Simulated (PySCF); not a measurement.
Gas-phase reaction: Br2 + F + C2F5 → 2 CF3Br

Energies from PySCF, thermal terms from the rigid-rotor harmonic-oscillator model, ideal gas at 1 bar. † marks an energy on the PBE0/def2-TZVP geometry and frequencies; other levels use their own. MP2 and CCSD(T) freeze the core. Open shells (unrestricted): F (multiplicity 2, electronic degeneracy 6), C2F5 (multiplicity 2); the rest are closed-shell singlets. Spin-orbit splitting is ignored; it lowers the true energy and changes the entropy of F. Br: all electrons, no relativistic terms. C2F5: computed as isolated molecules; such fragments, hydroxides, amides, oligomers or adducts are transient or little studied in the gas. MP2 isn't extrapolated to the basis-set limit; its ΔH°(298 K) is -530.0 kJ in def2-SVP and -554.5 kJ in def2-TZVPP. CCSD(T) isn't extrapolated to the basis-set limit. The harmonic model lacks anharmonicity and excited electronic states, which grow with temperature; levels with a mode under 35 cm⁻¹ are left out. Internal rotation in C2F5 is treated as a harmonic vibration of one conformer, which makes the entropy rough.

```csv
level,"ΔE electronic, kJ","ΔH°(298 K), kJ","ΔS°(298 K), J/K","ΔG°(2000 K), kJ"
CCSD(T)/def2-SVP†,-494,-491,-151,-179
HF/def2-TZVP†,-320,-316,-151,-5
MP2/def2-SVP†,-534,-530,-151,-219
PBE/def2-SVP,-555,-551,-152,-238
PBE0/def2-SVP†,-522,-518,-151,-207
ωB97X-V/def2-TZVP†,-522,-518,-151,-207
```
ΔH° is lowest at PBE/def2-SVP and highest at HF/def2-TZVP†. No reference value is set beside these.
